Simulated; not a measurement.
Input (B3LYP-D3(BJ)/def2-TZVP):

Input:
```yaml
crystal:
  periodic: [false, false, false]
  atoms:
    - {symbol: Sr, position_ang: [-0.51151155, -0.50031077, -0.68437413]}
    - {symbol: F, position_ang: [0.45800794, 0.49228618, 0.67125128]}
basis:
  gaussian:
    orbitals: def2-TZVP
hamiltonian:
  xc: b3lyp
  dispersion: d3bj
magnetization: {spin_polarized: true, initial_magnetization: 1}
relax: {f_tol: 0.002, max_steps: 150}
```

Output:

```
WARN dft: RAYON_NUM_THREADS=1 ignored (pool sized by the plan → 1); use --threads N
Functional definition: B3LYP
integrals: 0.01 GiB planned
469 factors; their error is unknown
mean field: 0.17 GiB planned
mean field evaluation 1: about -3551.3980 eV, gradient 3.6e1 eV
mean field evaluation 2: about -3496.4949 eV, gradient 1.3e2 eV
mean field evaluation 4: about -3555.4892 eV, gradient 2.4e0 eV
mean field evaluation 8: about -3555.5172 eV, gradient 3.7e-2 eV
mean field evaluation 16: about -3555.5287 eV, gradient 7.9e-6 eV
mean field -3555.52865490 eV, -130.6632680436 hartree, gradient 7.8e-6 eV, S^2 0.750099; 0 other end points of the search recorded, 0 dependent functions left out
the calculation of the forces begins
reference -3555.52883919 eV, -130.6632748162 hartree; 10, 9 occupied and 54, 55 virtual orbitals, 469 factors
relax step   1: F+E_penalty+E_count = -3555.56320154 eV  Δ(F+E_penalty+E_count) = +0.000e0 eV  max|allowed force component| = 2.185e0 eV/Å  Δτ_max = 0.0000 Å  (29 SCF iters, accepted)
these checks for a lower state are left out or cut short: starts, cluster_reference, orbital_swaps, neighbouring_geometries, increment
integrals: 0.01 GiB planned
469 factors; their error is unknown
mean field: 0.17 GiB planned
mean field -3555.73879295 eV, -130.6709904748 hartree, gradient 5.8e-5 eV, S^2 0.750099; 0 other end points of the search recorded, 0 dependent functions left out
the calculation of the forces begins
reference -3555.73898304 eV, -130.6709974603 hartree; 10, 9 occupied and 54, 55 virtual orbitals, 469 factors
relax step   2: F+E_penalty+E_count = -3555.77323585 eV  Δ(F+E_penalty+E_count) = -2.100e-1 eV  max|allowed force component| = 3.941e-1 eV/Å  Δτ_max = 0.0604 Å  (32 SCF iters, accepted)
these checks for a lower state are left out or cut short: starts, cluster_reference, orbital_swaps, neighbouring_geometries, increment
integrals: 0.01 GiB planned
469 factors; their error is unknown
mean field: 0.17 GiB planned
mean field -3555.74906399 eV, -130.6713679283 hartree, gradient 8.2e-5 eV, S^2 0.750099; 0 other end points of the search recorded, 0 dependent functions left out
the calculation of the forces begins
reference -3555.74925532 eV, -130.6713749596 hartree; 10, 9 occupied and 54, 55 virtual orbitals, 469 factors
relax step   3: F+E_penalty+E_count = -3555.78347026 eV  Δ(F+E_penalty+E_count) = -1.023e-2 eV  max|allowed force component| = 2.630e-2 eV/Å  Δτ_max = 0.0174 Å  (28 SCF iters, accepted)
these checks for a lower state are left out or cut short: starts, cluster_reference, orbital_swaps, neighbouring_geometries, increment
integrals: 0.01 GiB planned
469 factors; their error is unknown
mean field: 0.17 GiB planned
mean field evaluation 32: about -3555.7368 eV, gradient 7.8e-5 eV
mean field -3555.74911781 eV, -130.6713699060 hartree, gradient 6.8e-5 eV, S^2 0.750099; 0 other end points of the search recorded, 0 dependent functions left out
the calculation of the forces begins
reference -3555.74930922 eV, -130.6713769405 hartree; 10, 9 occupied and 54, 55 virtual orbitals, 469 factors
relax step   4: F+E_penalty+E_count = -3555.78352103 eV  Δ(F+E_penalty+E_count) = -5.077e-5 eV  max|allowed force component| = 5.195e-4 eV/Å  Δτ_max = 0.0014 Å  (29 SCF iters, accepted)
integrals: 0.01 GiB planned
469 factors; their error is unknown
mean field: 0.17 GiB planned
mean field -3555.74911781 eV, -130.6713699060 hartree, gradient 6.8e-5 eV, S^2 0.750099; 1 other end points of the search recorded, 0 dependent functions left out
the calculation of the forces begins
reference -3555.74930922 eV, -130.6713769405 hartree; 10, 9 occupied and 54, 55 virtual orbitals, 469 factors
Total energy: -3555.78371245 eV, -130.6726412359 hartree
Atom 0 at    -0.551081    -0.540822    -0.739702 Å, force     0.000372     0.000380     0.000519 eV/Å
Atom 1 at     0.497578     0.532798     0.726579 Å, force    -0.000372    -0.000380    -0.000519 eV/Å
Dipole moment:    -0.400418    -0.409949    -0.559882 e Å
```
